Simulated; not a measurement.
Geometry optimisation of Al(SMe2)Cl3 (C₂H₆AlCl₃S).

```yaml
crystal:
  periodic: [false, false, false]
  atoms:
    - {symbol: Al, position_ang: [0.452790, 0.720510, -1.937260]}
    - {symbol: S, position_ang: [0.431020, 0.652980, 0.685600]}
    - {symbol: C, position_ang: [0.973400, -1.060370, 0.944850]}
    - {symbol: C, position_ang: [-1.354180, 0.449500, 0.949470]}
    - {symbol: H, position_ang: [0.467740, -1.721200, 0.246790]}
    - {symbol: H, position_ang: [0.758620, -1.339890, 1.972090]}
    - {symbol: H, position_ang: [2.044220, -1.084160, 0.769370]}
    - {symbol: H, position_ang: [-1.755150, -0.273700, 0.245430]}
    - {symbol: H, position_ang: [-1.518250, 0.129410, 1.974310]}
    - {symbol: H, position_ang: [-1.811060, 1.420480, 0.785130]}
    - {symbol: Cl, position_ang: [2.480850, 0.618330, -2.193840]}
    - {symbol: Cl, position_ang: [-0.547050, 2.493830, -2.162100]}
    - {symbol: Cl, position_ang: [-0.622960, -1.005720, -2.279840]}
basis:
  gaussian: {orbitals: def2-SVP}
hamiltonian: {xc: pbe, dispersion: d4}
scf: {lower_state_search: "off"}
output: {orbitals: {seedname: orbitals}}
relax: {f_tol: 0.02, max_steps: 100}
```

```sh
$ dft run in.yaml --threads 2 --pin off --events-out ev --progress --plain --max-ram 32768MiB --backend cpu
```

Output, abridged:

```
Functional definition: PBE
mean field -57132.86835272 eV, -2099.5941859133 hartree, gradient 8.9e-7 eV, S^2 0.000000; 0 other end points of the search recorded, 0 dependent functions left out
relax step   1: F+E_penalty+E_count = -57133.35600917 eV  Δ(F+E_penalty+E_count) = +0.000e0 eV  max|allowed force component| = 1.380e0 eV/Å  Δτ_max = 0.0000 Å  (18 SCF iters, accepted)
mean field -57133.14457309 eV, -2099.6043368249 hartree, gradient 2.7e-6 eV, S^2 0.000000; 0 other end points of the search recorded, 0 dependent functions left out
relax step   2: F+E_penalty+E_count = -57133.63060260 eV  Δ(F+E_penalty+E_count) = -2.746e-1 eV  max|allowed force component| = 3.034e-1 eV/Å  Δτ_max = 0.1016 Å  (18 SCF iters, accepted)
mean field -57133.13931432 eV, -2099.6041435684 hartree, gradient 8.9e-7 eV, S^2 0.000000; 0 other end points of the search recorded, 0 dependent functions left out
relax step   3: F+E_penalty+E_count = -57133.63294291 eV  Δ(F+E_penalty+E_count) = -2.340e-3 eV  max|allowed force component| = 1.827e-1 eV/Å  Δτ_max = 0.1143 Å  (18 SCF iters, accepted)
mean field -57133.15648882 eV, -2099.6047747198 hartree, gradient 8.1e-7 eV, S^2 0.000000; 0 other end points of the search recorded, 0 dependent functions left out
relax step   4: F+E_penalty+E_count = -57133.64540489 eV  Δ(F+E_penalty+E_count) = -1.246e-2 eV  max|allowed force component| = 3.585e-2 eV/Å  Δτ_max = 0.0552 Å  (19 SCF iters, accepted)
mean field -57133.15638697 eV, -2099.6047709769 hartree, gradient 7.8e-7 eV, S^2 0.000000; 0 other end points of the search recorded, 0 dependent functions left out
relax step   5: F+E_penalty+E_count = -57133.64593289 eV  Δ(F+E_penalty+E_count) = -5.280e-4 eV  max|allowed force component| = 1.817e-2 eV/Å  Δτ_max = 0.0124 Å  (20 SCF iters, accepted)
Total energy: -57133.64597574 eV, -2099.6227630323 hartree
Atom 0 at     0.450389     0.714549    -1.779017 Å, force     0.003185     0.005113     0.001609 eV/Å
Atom 1 at     0.411267     0.628070     0.634520 Å, force    -0.009707    -0.006671     0.012758 eV/Å
Atom 2 at     0.995686    -1.075752     0.912942 Å, force    -0.011409    -0.011229     0.012928 eV/Å
Atom 3 at    -1.380971     0.459840     0.922233 Å, force    -0.002506    -0.018172     0.012435 eV/Å
Atom 4 at     0.435997    -1.773768     0.260512 Å, force     0.007294     0.006584     0.001272 eV/Å
Atom 5 at     0.880140    -1.332223     1.982979 Å, force     0.006038     0.007535    -0.009973 eV/Å
Atom 6 at     2.065909    -1.080174     0.632803 Å, force    -0.000827     0.006530    -0.006638 eV/Å
Atom 7 at    -1.790135    -0.338147     0.272573 Å, force     0.003656     0.009545     0.002020 eV/Å
Atom 8 at    -1.562029     0.249570     1.993290 Å, force     0.004853     0.008096    -0.011168 eV/Å
Atom 9 at    -1.825995     1.433300     0.642663 Å, force     0.005136     0.000173    -0.006147 eV/Å
Atom 10 at     2.546809     0.611373    -2.121511 Å, force    -0.006192    -0.002249     0.001484 eV/Å
Atom 11 at    -0.566505     2.556644    -2.092546 Å, force     0.003751    -0.003850    -0.001008 eV/Å
Atom 12 at    -0.660572    -1.053280    -2.261442 Å, force    -0.003273    -0.001405    -0.009571 eV/Å
Dipole moment:    -0.229713    -0.370639     1.123269 e Å
Checks for a lower state left out: stability, starts, cluster_reference, orbital_swaps, neighbouring_geometries, increment
```

Run time 14 s (2 threads of AMD EPYC 7R13 on a shared host).
